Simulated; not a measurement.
Results of a calculation; reference values are marked as such.
Question: Successive ionisation energies (eV) of one element, from differences of total energies of ions in their ground configurations, starting at charge 22: 626.31, 658.37, 690.70, 723.26, 756.01, 797.82, 831.90, 866.23, 900.76, 935.45, 1091.0, 1126.8, 1162.4, 1207.3, 1243.9, 1280.4, 1385.0, 1425.7, 1944.2, 2018.9, 2094.5, 2171.0. Level of theory: non-relativistic Kohn-Sham, PBE, spin-polarised, spherical densities, point nucleus; open shells are filled with parallel spins first (spin-orbit coupling, left out, can overturn this in heavy ions); relativity is left out, which matters for an element this heavy (a radial shooting solver on a logarithmic mesh with Libxc functionals). Which element is it?

Answer: Fermium (Z = 100). The first species listed is Fm22+ in [Xe] 4f14 5d10, the last Fm43+ in [Kr] 4d10 4f11.

Timing: 23 timed runs behind this needed 0.16 to 0.2 s of wall time each (median 0.18 s), on one thread (processor not recorded).
